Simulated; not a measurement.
Born–Oppenheimer molecular dynamics of FGaH4O2Se (9 atoms, charge 0, multiplicity 1). It starts at the highest image of a converged band, a first-order saddle point between two minima.

All numbers below come from RHF/def2-SVP.

* ensemble: NVE (velocity Verlet)
* time step: 0.5 fs
* steps asked: 200
* starting velocities drawn for: 100 K
* seed: 10680

First frame:

```xyz
9
Properties=species:S:1:pos:R:3
Ga -0.284 -0.067 -0.364
F 1.487 -0.787 -0.305
O -0.565 0.804 -1.870
O -1.450 -1.195 0.326
H 1.656 -0.015 0.653
Se 0.882 1.199 1.541
H 0.138 1.171 -2.380
H -2.224 -1.417 -0.167
H 0.360 0.307 2.566
```

Q: What does the run give?

A: All steps were run.

```yaml
steps_done: 200
time_covered: 100 fs
mean_temperature_over_the_second_half: 661 K
spread_of_the_potential_energy_over_the_second_half: 14.5 meV per atom
mean_potential_energy_of_the_second_half_above_the_start: -56.5 meV per atom
```

The conserved energy stayed within 0.73 meV per atom of its start (net change -0.71 meV per atom), so the integration is sound. The kinetic energy rose, since the run started high on the potential surface and went downhill. It ends in pieces (FH + GaH3O2Se), so much of that is their flight and rotation, not heat. A run of 0.1 ps of so small a system gives no equilibrium averages. The orbitals stay closed-shell, which can raise the energy where a bond breaks towards radicals; this wasn't checked here.

Q: What happens to the structure?

A: Between its relaxed ends the band would form F2–H5 and break Ga1–F2, H5–Se6. These pairs go: F2–H5 1.24 → 0.90 Å, Ga1–F2 1.91 → 3.48 Å, H5–Se6 1.69 → 4.30 Å. In the last frame they stand as after the step (other bonds may differ from the relaxed reactants and products). It ends as FH + GaH3O2Se. Pairs count as bonded within 1.25 times the sum of covalent radii (0.12 Å more for H–H). The details hang on the random start.

Q: How do temperature and energy run in time?

A: 
```
time (fs)  T (K)  potential energy less start (eV)  conserved less start (meV/atom)
      0.0    100                             0.000                             0.00
      5.0    145                            -0.041                             0.02
     10.0    157                            -0.051                             0.08
     15.0    196                            -0.086                             0.09
     20.0    363                            -0.236                             0.20
     25.0    520                            -0.379                             0.07
     30.0    736                            -0.580                            -0.44
     35.0    813                            -0.648                            -0.33
     40.0    830                            -0.662                            -0.12
     45.0    804                            -0.635                             0.27
     50.0    822                            -0.652                             0.10
     55.0    957                            -0.781                            -0.57
     60.0    800                            -0.636                            -0.25
     65.0    633                            -0.481                             0.19
     70.0    752                            -0.596                            -0.68
     75.0    592                            -0.449                            -0.40
     80.0    439                            -0.305                             0.21
     85.0    658                            -0.512                            -0.70
     90.0    601                            -0.458                            -0.44
     95.0    493                            -0.354                             0.21
    100.0    722                            -0.569                            -0.71
```

The run took 7.5 min on 2 threads of Arm Neoverse V2, with other jobs on the host, peak memory 0.33 GiB.
